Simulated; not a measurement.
Reactions of Cl₂FHOZr (`[OH][Zr]([F])([Cl])[Cl]`).

Isolated molecules relaxed with PBE0-D4/def2-TZVP; ΔE leaves out vibrations. CCSD(T)/CBS adds triple-zeta CCSD(T) − MP2 to the extrapolated MP2 energy (def2 sets, frozen cores). This one scheme is used for every species. Functionals use def2-TZVPP. def2 core potentials past Kr. For Br, Se, Zr outer-core shells are correlated without core-valence functions, which leaves a few kJ/mol of doubt a bond. Scalar relativity is left out up to krypton. Each species was taken in one conformer, which may not be the lowest. Close contacts that the SMILES don't draw, and that count in the energies: H···Zr 2.73 Å in `CC[N](C)[Zr]([OH])([Cl])[Cl]`.

```tsv
reaction	CCSD(T)/CBS(def2) (kJ/mol)
`[OH][Zr]([F])([Cl])[Cl]` + `NC(O)(O)F` → `[NH2][Zr]([F])([Cl])[Cl]` + `OC(O)(O)F`	75
`[OH][Zr]([F])([Cl])[Cl]` + HBr → `[F][Zr]([Cl])([Cl])[Br]` + H₂O	?
`[OH][Zr]([F])([Cl])[Cl]` + `C#C` → `C#[C][Zr]([F])([Cl])[Cl]` + H₂O	?
`[OH][Zr]([F])([Cl])[Cl]` + HCl → `[OH][Zr]([Cl])([Cl])[Cl]` + H–F	10
`[OH][Zr]([F])([Cl])[Cl]` + H₂S → `[OH][Zr]([F])([SH])[Cl]` + HCl	67
`[OH][Zr]([F])([Cl])[Cl]` + `CCNC` → `CC[N](C)[Zr]([OH])([Cl])[Cl]` + H–F	82
`[OH][Zr]([F])([Cl])[Cl]` + `CCO` → `CC[O][Zr]([OH])([F])[Cl]` + HCl	?
`[OH][Zr]([F])([Cl])[Cl]` + `N[SiH2]C[SeH]` → `[OH][Zr]([F])([Cl])[SeH]` + `N[SiH2]CCl`	87
`[OH][Zr]([F])([Cl])[Cl]` + `CS[SiH](N)Cl` → `[F][Zr]([Cl])([Cl])[Cl]` + `CS[SiH](N)O`	-18
`[OH][Zr]([F])([Cl])[Cl]` + CH₃NH₂ → `C[NH][Zr]([OH])([F])[Cl]` + HCl	90
```

Q: Fill in the missing values. (Estimate.)

A: The calculation gave: `[OH][Zr]([F])([Cl])[Cl]` + HBr → `[F][Zr]([Cl])([Cl])[Br]` + H₂O: -25.2 kJ/mol; `[OH][Zr]([F])([Cl])[Cl]` + `C#C` → `C#[C][Zr]([F])([Cl])[Cl]` + H₂O: +109.2 kJ/mol; `[OH][Zr]([F])([Cl])[Cl]` + `CCO` → `CC[O][Zr]([OH])([F])[Cl]` + HCl: +11.8 kJ/mol.

Largest T1 diagnostic: 0.017, for `[OH][Zr]([F])([SH])[Cl]`.

Wall times of runs on species here (2 to 17 atoms): PBE0-D4/def2-TZVPP single point (26 runs), 0.15 to 8 s each on 2 to 4 threads, plus one NVIDIA H100 GPU for 3 of the runs; PBE0-D4/def2-TZVP vibrational analysis (21 runs), 0.8 s to 2.6 min each on 2 to 4 threads, plus one NVIDIA H100 GPU for 2 of the runs. They ran on various AMD EPYC, Arm Neoverse and Intel Xeon processors (where recorded). Some hosts and some GPUs were shared, so the times are rough. The program was a development build.
